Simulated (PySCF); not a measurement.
Some computed properties have been withheld. Give your best values.

Compound: C₅H₁₁NOSi₂.
Z-matrix (Å and degrees, GFN2-xTB geometry), rows numbered from 1:
```
Si
C   1  1.9042
Si  2  1.8920  1  115.78
C   3  1.9195  2  108.56  1    64.98
C   4  1.4664  3  108.95  2    62.24
N   5  1.2987  4  126.88  3   -81.41
C   6  1.3672  5  105.27  4   176.51
C   7  1.3549  6  108.75  5    -0.26
O   5  1.3473  4  119.81  3    94.49
H   1  1.4611  2  111.02  3   -63.49
H   1  1.4666  2  108.89  3   175.66
H   1  1.4675  2  109.06  3    57.33
H   2  1.0896  1  108.86  3  -123.33
H   2  1.0902  1  107.76  3   121.58
H   3  1.4706  2  111.61  1  -176.04
H   3  1.4677  2  112.62  1   -52.98
H   4  1.0866  3  109.54  2   -57.30
H   4  1.0871  3  110.56  2  -177.70
H   7  1.0701  6  121.36  5   179.84
H   8  1.0697  7  134.14  6   179.77
```

```json
{"property": "point group of the GFN2-xTB geometry", "level": "GFN2-xTB", "value": "?"}
{"property": "rotational constants A, B, C of the GFN2-xTB geometry", "level": "GFN2-xTB", "value": "?"}
{"property": "dipole moment", "level": "PBE0/pcSseg-1", "value": "?"}
{"property": "HOMO energy", "level": "PBE0/pcSseg-1", "value": "?"}
{"property": "LUMO energy", "level": "PBE0/pcSseg-1", "value": "?"}
{"property": "13C chemical shifts (computed TMS as zero) by class", "level": "GIAO PBE0/pcSseg-1", "value": "?"}
{"property": "1H chemical shifts (computed TMS as zero) by class", "level": "GIAO PBE0/pcSseg-1", "value": "7.61 (H20), 7.26 (H19), 4.34 (H15/H16), 4.14 (H10/H11/H12), 2.52 (H17/H18), -0.02 (H13/H14) ppm"}
{"property": "isotropic shieldings of nuclei other than C and H, by class", "level": "GIAO PBE0/pcSseg-1", "value": "?"}
```

The electronic properties come from PySCF, for the isolated species, density fitting. NMR classes are plain means over equivalent atoms (diastereotopic ones count apart unless rotation or inversion swaps them), as if these changed places fast; in this geometry the members of some classes differ.

Q: Give the LUMO energy.

A: -0.02 eV.

Q: What is the point group of the GFN2-xTB geometry?

A: C1.

Q: The dipole moment?

A: 1.35 D.

Q: What is the HOMO energy?

A: -6.81 eV.

Q: What are the isotropic shieldings of nuclei other than C and H, by class?

A: -18 (N6), 16 (O9), 388 (Si3), 424 (Si1) ppm.

Q: The rotational constants A, B, C of the GFN2-xTB geometry?

A: 2.113, 0.673, 0.574 GHz.

Q: Give the 13C chemical shifts (computed TMS as zero) by class.

A: 168.4 (C5), 143.1 (C8), 135.7 (C7), 15.3 (C4), -14.5 (C2) ppm.

The dipole equals about 4.5 × 10⁻³⁰ C·m (1 D = 3.33564 × 10⁻³⁰ C·m). The rotational constants make it an asymmetric top with κ = (2B − A − C)/(A − C) = -0.87, nearer the prolate limit (−1). A dipole of 1.35 D is allowed in C1, and pure rotational transitions are dipole-allowed.

One conformer stands for the species.

The PBE0/pcSseg-1 NMR shielding run behind this (20 atoms in its input) took 26 s (wall time) on one thread of AMD EPYC 9B45, with a peak memory of 1 GiB. The host was shared with other jobs, which can slow a run.
